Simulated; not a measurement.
Trend from Sc4+ to Lr4+: ionisation energy by Delta-SCF between NIST ground configurations, and size. Calculated with a radial shooting solver on a logarithmic mesh with Libxc functionals: scalar-relativistic Kohn-Sham, BLYP, spin-polarised, spherical densities, finite nucleus; open shells are filled with parallel spins first (spin-orbit coupling, left out, can overturn this in heavy ions); Fermi nuclear charge, rms radius of each element as measured or else 0.836 A^(1/3) + 0.57 fm.

| species | configuration | IE (eV) | NIST (eV) | kind | -e(HOMO) (eV) | outermost | <r> outermost (bohr) |
|---|---|---|---|---|---|---|---|
| Sc4+ | [Ne] 3s2 3p5 | 91.693 | 91.95 | semi-emp. | 82.408 (3p) | 3p | 1.09 |
| Lu4+ | [Xe] 4f13 | 68.346 | 66.8 | semi-emp. | 56.910 (4f) | 5p | 1.33 |
| Lr4+ | [Rn] 5f13 | 63.762 | 56 | theory | 54.579 (5f) | 6p | 1.45 |

Reference values: NIST Atomic Spectra Database (exp. = measured, semi-emp. = semi-empirical, theory = theoretical value adopted there). Open shells are spherical and high-spin; term and fine-structure splittings are not resolved. Spin-orbit splitting is averaged out at the scalar-relativistic level.

Run times: 6 timed runs behind this took 0.18 to 0.45 s of wall time each (median 0.33 s), on one thread (processor not recorded).
